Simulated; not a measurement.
An input meant for BMe2(OH) (C₂H₇BO) (charge 0, singlet).

```yaml
crystal:
  periodic: [false, false, false]
  atoms:
    - {symbol: B, position_ang: [-0.114737, -0.382583, 0.036282]}
    - {symbol: C, position_ang: [1.452075, -0.338501, -0.112805]}
    - {symbol: H, position_ang: [1.769018, 0.315728, -0.941121]}
    - {symbol: H, position_ang: [1.893839, -1.335358, -0.253389]}
    - {symbol: H, position_ang: [1.890855, 0.100271, 0.800933]}
    - {symbol: C, position_ang: [-0.989115, 0.935665, 0.016579]}
    - {symbol: H, position_ang: [-2.054495, 0.789094, 0.258847]}
    - {symbol: H, position_ang: [-0.935686, 1.394916, -0.986043]}
    - {symbol: H, position_ang: [-0.581234, 1.688825, 0.710716]}
    - {symbol: O, position_ang: [-0.687071, -1.608246, 0.184751]}
    - {symbol: H, position_ang: [-1.643459, -1.559821, 0.285251]}
basis:
  gaussian: {orbitals: "6-31++G**"}
total_charge: 3
magnetization: {spin_polarized: true, initial_magnetization: 1}
hamiltonian: {xc: {name: B3LYP5}, pseudopotentials: {relativity: none}}
scf: {omitted_lower_state_checks: [starts]}
```

```sh
$ dft run in.yaml --threads 4 --pin off --events-out ev --progress --plain --max-ram 3916MiB
```

It prints (some lines left out):

```
Functional definition: B3LYP5
1157 factors; their error is unknown
mean field evaluation 1: about -4822.4762 eV, gradient 8.7e1 eV
mean field evaluation 2: about -4715.8172 eV, gradient 1.3e2 eV
mean field evaluation 4: about -4854.0700 eV, gradient 1.7e1 eV
mean field evaluation 8: about -4855.2189 eV, gradient 1.7e1 eV
mean field evaluation 16: about -4856.7299 eV, gradient 4.4e-1 eV
mean field -4856.88109690 eV, -178.4870881988 hartree, gradient 9.2e-6 eV, S^2 1.454985; 0 other end points of the search recorded, 0 dependent functions left out
reference -4856.88132737 eV, -178.4870966686 hartree; 15, 14 occupied and 103, 104 virtual orbitals, 1157 factors
Total energy: -4856.88132737 eV, -178.4870966686 hartree
Checks for a lower state left out: starts
```

In this input the charge is far from what the species holds (3 typed, 0 meant). Self-consistency was reached. The result belongs to that input, not to the species as meant.

The 6-31G sets use Cartesian d functions. The charge 3 doublet is spin-contaminated (final ⟨S²⟩ up to 1.45, 0.75 for a pure state).

Time and hardware: the calculation behind this (11 atoms in its input) took 4.3 s of wall time on 4 threads of Arm Neoverse V2. The host was shared, so the time is rough. The program was a development build.
